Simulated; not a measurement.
CrO₄ (SMILES [O]=[Cr-2](=[O])(=[O])=[O]), charge -2, singlet, at a GFN2-xTB geometry (such geometries of metal compounds can be far from the true shape) (a gas-phase anion, which may not be bound at this level).

Here is a job for the program.
Input:
```yaml
crystal:
  periodic: [false, false, false]
  atoms:
    - {symbol: Cr, position_ang: [0.00000000, 0.00000000, -0.00000000]}
    - {symbol: O, position_ang: [1.11911804, 0.63621091, -1.00629935]}
    - {symbol: O, position_ang: [0.74912909, -0.80537194, 1.20830855]}
    - {symbol: O, position_ang: [-0.95622851, -1.03167988, -0.83131917]}
    - {symbol: O, position_ang: [-0.91201863, 1.20084091, 0.62930997]}
basis:
  gaussian:
    orbitals: 6-31G
hamiltonian:
  xc: hf
total_charge: -2
```

Task: What is the computed total energy (HF/6-31G)?

Result: -1342.2002 Eh

Task: Estimate the number of basis functions that HF/6-31G returns for this input, with Cartesian d functions (six per d shell).

Result: 65

A gas-phase anion may not be bound at this level; its values then depend on the basis.
